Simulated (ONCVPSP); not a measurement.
fermium: excitation energies, all-electron against ONCV

Fm (Z = 100), optimised norm-conserving Vanderbilt (ONCV), made with ONCVPSP 4.0.1 (PBEsol, scalar-relativistic). Core [Xe] 4f14 5d10, reference 5f12 6s2 6p6 7s1.5 (charge +0.5). Waves: 6s+7s: rc 2.30 bohr, ncon 3, nbas 6, qcut 4.1 1/bohr, 2 projectors; 6p: rc 2.25 bohr, ncon 3, nbas 6, qcut 7.5 1/bohr, 1 projector; d scattering state at 0.32 Ha: rc 2.40 bohr, ncon 3, nbas 8, qcut 4.1 1/bohr, 3 projectors, debl 2.2 Ha; 5f: rc 1.00 bohr, ncon 4, nbas 8, qcut 10.3 1/bohr, 1 projector. Local part: polynomial inside 0.80 bohr (lpopt 5, dvloc0 3 Ha). Core correction: polynomial model core, fcfact 0.6.

In the d channel the program set the typed energies aside and used 0.050, 2.250, 4.450 Ha.

Energies are relative to the spin-unpolarised reference configuration 5f12 6s2 6p6 7s1.5; without spin polarisation the order of configurations can differ from experiment.

Give the all-electron excitation energy and the error of the potential for: 5f12 6s2 6p6 7s2; 5f12 6s2 6p6 7s1; 5f12 6s2 6p6 7s0; 5f13 6s2 6p6 7s0.

```json
{"valence configuration": "5f12 6s2 6p6 7s2", "charge": "0", "ΔE all-electron (eV)": "-2.692", "error AE − PS (meV)": "+2.0"}
{"valence configuration": "5f12 6s2 6p6 7s1", "charge": "+1", "ΔE all-electron (eV)": "4.063", "error AE − PS (meV)": "-3.0"}
{"valence configuration": "5f12 6s2 6p6 7s0", "charge": "+2", "ΔE all-electron (eV)": "16.601", "error AE − PS (meV)": "-12"}
{"valence configuration": "5f13 6s2 6p6 7s0", "charge": "+1", "ΔE all-electron (eV)": "3.601", "error AE − PS (meV)": "-24"}
```

Levels in the configuration 5f12 6s2 6p6 7s1:

```tsv
level	all-electron (eV)	pseudo (eV)
5f	-11.835	-11.836
6s	-67.045	-67.041
6p	-31.832	-31.827
7s	-9.558	-9.557
```

Note: ghosts flagged at negative energy: s at -498.6 eV, p at -364.9 eV; GHOST(+) flagged for d at 40.9 eV, s at 48.0 eV. A true bound ghost makes a file unfit for plane-wave use.

Time and hardware: the ONCVPSP run behind this took 8.3 s on one thread (processor not recorded).
